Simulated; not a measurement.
Computed with frozen-core CCSD(T)/cc-pVTZ // PBE0-D4/def2-TZVP.

Input:
```yaml
crystal:
  periodic: [false, false, false]
  atoms:
    - { symbol: O, position_ang: [-0.960546, 0.521999, 0.53921] }
    - { symbol: C, position_ang: [-0.010622, -0.072273, -0.038362] }
    - { symbol: O, position_ang: [1.111027, 0.501499, 0.003951] }
    - { symbol: H, position_ang: [-1.814789, 0.057599, 0.491462] }
    - { symbol: H, position_ang: [-0.15149, -1.030408, -0.546836] }
    - { symbol: H, position_ang: [1.826422, 0.021584, -0.449422] }
basis:
  gaussian: { orbitals: cc-pVTZ }
correlation:
  method: ccsd_t
total_charge: 1
```

Output:

```
WARN dft: RAYON_NUM_THREADS=2 ignored (pool sized by the plan → 2); use --threads N
Functional definition: HF
782 factors; integrals over basis functions are off by at most 7.3e-4 eV
mean field evaluation 1: about -5141.6294 eV, gradient 5.8e1 eV
mean field evaluation 2: about -5141.6315 eV, gradient 5.8e1 eV
mean field evaluation 4: about -5146.8723 eV, gradient 3.1e0 eV
mean field evaluation 8: about -5146.9014 eV, gradient 1.4e-4 eV
mean field evaluation 16: about -5146.8979 eV, gradient 1.8e-1 eV
mean field -5146.90142486 eV, -189.1451386685 hartree, gradient 1.4e-6 eV, S^2 0.000000; 0 other end points of the search recorded, 0 dependent functions left out
3 core orbitals not correlated
reference -5146.90142486 eV, -189.1451386685 hartree; 9, 9 occupied and 120, 120 virtual orbitals, 782 factors
second order -16.79689961 eV of doubles, -0.00000000 eV of singles
cycle   1  -16.59669788 eV  change    2.0e-1 eV  update   9.2e-2
cycle   2  -16.99665599 eV  change   -4.0e-1 eV  update   2.7e-2
cycle   3  -17.10116069 eV  change   -1.0e-1 eV  update   1.6e-2
cycle   4  -17.07966394 eV  change    2.1e-2 eV  update   4.0e-3
cycle   5  -17.08000338 eV  change   -3.4e-4 eV  update   1.6e-3
cycle   6  -17.07996566 eV  change    3.8e-5 eV  update   3.2e-4
cycle   7  -17.07967421 eV  change    2.9e-4 eV  update   9.6e-5
cycle   8  -17.07963987 eV  change    3.4e-5 eV  update   2.8e-5
cycle   9  -17.07964351 eV  change   -3.6e-6 eV  update   7.4e-6
perturbative correction -0.66119999 eV, -0.0242986514 hartree
Total energy: -5164.64226836 eV, -189.7971026419 hartree
```

Cost: about 14 core-seconds (a rough figure).
